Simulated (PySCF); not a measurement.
HF₂, charge -1, singlet, at a GFN2-xTB geometry.

The PySCF input:
```python
from pyscf import gto, scf, dft, tdscf

mol = gto.M(
    atom='''
F    -0.00000000   -0.00000000   -1.14069936
H     0.00000000    0.00000000    0.00000000
F     0.00000000    0.00000000    1.14069936
''',
    basis='6-31g',
    charge=-1,
    verbose=3,
)

mf = dft.RKS(mol)
mf.xc = 'm062x'
mf.kernel()
td = mf.TDDFT()
td.nstates = 5
td.kernel()
td.analyze()
```

Q: What is the computed lowest excitation energy found (M062X/6-31G, TDDFT in PySCF)?

A: 12.93 eV

Q: What is the computed excitation energies found (M062X/6-31G, TDDFT)?

A: 12.93, 12.93, 13.54, 13.54, 13.95 eV

Q: Give the number of basis functions at the level M062X/6-31G, TDDFT.

A: 20

Q: What nuclear repulsion energy does M062X/6-31G, TDDFT give?

A: 27.1385 Eh

Q: Estimate the HOMO energy that M062X/6-31G, TDDFT returns for this input.

A: -2.61 eV
